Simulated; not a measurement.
`C[O][Ga]([F])[Cl]` + H–F → `C[O][Ga]([F])[F]` + HCl at 600 K and 1 bar (ligand exchange at a Ga–Cl bond).

Computed with an electronic-structure code on PBE0-D4/def2-TZVP structures; ΔE is electronic, products minus reactants. CCSD(T)/CBS is the MP2 limit (def2-TZVPP, def2-QZVPP) plus CCSD(T) − MP2 in def2-TZVPP, frozen cores. This one scheme is used for every species. For Ga outer-core shells are correlated without core-valence functions, which leaves a few kJ/mol of doubt a bond. Scalar relativity is left out up to krypton. One conformer a species, not always the lowest.

```json
{"species": "`C[O][Ga]([F])[Cl]`", "CCSD(T)/CBS energy (Eh)": "-2598.65197", "H − E (kJ/mol)": "175.0", "S (J/(mol·K))": "448.2"}
{"species": "H–F", "CCSD(T)/CBS energy (Eh)": "-100.39570", "H − E (kJ/mol)": "42.3", "S (J/(mol·K))": "194.0"}
{"species": "`C[O][Ga]([F])[F]`", "CCSD(T)/CBS energy (Eh)": "-2238.65049", "H − E (kJ/mol)": "175.8", "S (J/(mol·K))": "436.9"}
{"species": "HCl", "CCSD(T)/CBS energy (Eh)": "-460.38127", "H − E (kJ/mol)": "35.4", "S (J/(mol·K))": "207.2"}
```

H − E and S are ideal-gas, rigid-rotor, harmonic terms from PBE0-D4/def2-TZVP, for one conformer and one mirror image of each species. 1 Eh = 2625.50 kJ/mol, R = 8.31446 J/(mol·K).

Task: By hand: ΔE, ΔH, ΔS and ΔG.

Result: ΔE = (-2238.65049) + (-460.38127) − (-2598.65197) − (-100.39570) = 0.01591 Eh = 41.8 kJ/mol. Δ(H − E) = 175.8 + 35.4 − 175.0 − 42.3 = -6.1, so ΔH = 35.7 kJ/mol. ΔS = 436.9 + 207.2 − 448.2 − 194.0 = 1.9 J/(mol·K). ΔG = 35.7 − 600 × (1.9)/1000 = 34.6 kJ/mol.

Task: By hand: the equilibrium constant, and the temperature at which ΔG would vanish if ΔH and ΔS stayed fixed.

Result: log₁₀ K = −ΔG/(RT ln 10) = -3.0. ΔG = 0 at ΔH/ΔS = 18789 K, far beyond where these terms or the molecules hold.

The number of gas molecules stays the same, so ΔS is small and ΔH decides. A doubt of 5 kJ/mol in ΔE shifts log₁₀ K by 0.4 here. Other conformers and mirror images would add mixing entropy, several J/(mol·K) or more a flexible species. Modes under 60 cm⁻¹, often nearly free rotors, make the harmonic entropy too high. These are equilibria of isolated gas molecules and say nothing of rates. Largest T1 diagnostic: 0.014 (customary marks: 0.02 for closed shells, 0.045 for open ones).

Wall times of runs on species here (2 to 8 atoms): CCSD(T)/def2-QZVPP single point (2 runs), 0.75 to 0.95 s each on 2 threads; PBE0-D4/def2-TZVPP single point (4 runs), 0.15 to 7 s each on 2 to 4 threads; PBE0-D4/def2-TZVP relaxation (4 runs), 0.65 s to 2 min each on 2 to 4 threads; MP2/def2-QZVPP single point (2 runs), 24 to 46 s each on 4 threads; PBE0-D4/def2-TZVP vibrational analysis (4 runs), 1.2 s to 5.2 min each on 2 to 4 threads; CCSD(T)/def2-TZVPP single point (4 runs), 0.25 s to 3.3 min each on 2 to 4 threads. The processor was Arm Neoverse V1 (where recorded). Some hosts were shared with other jobs. The program was a development build.
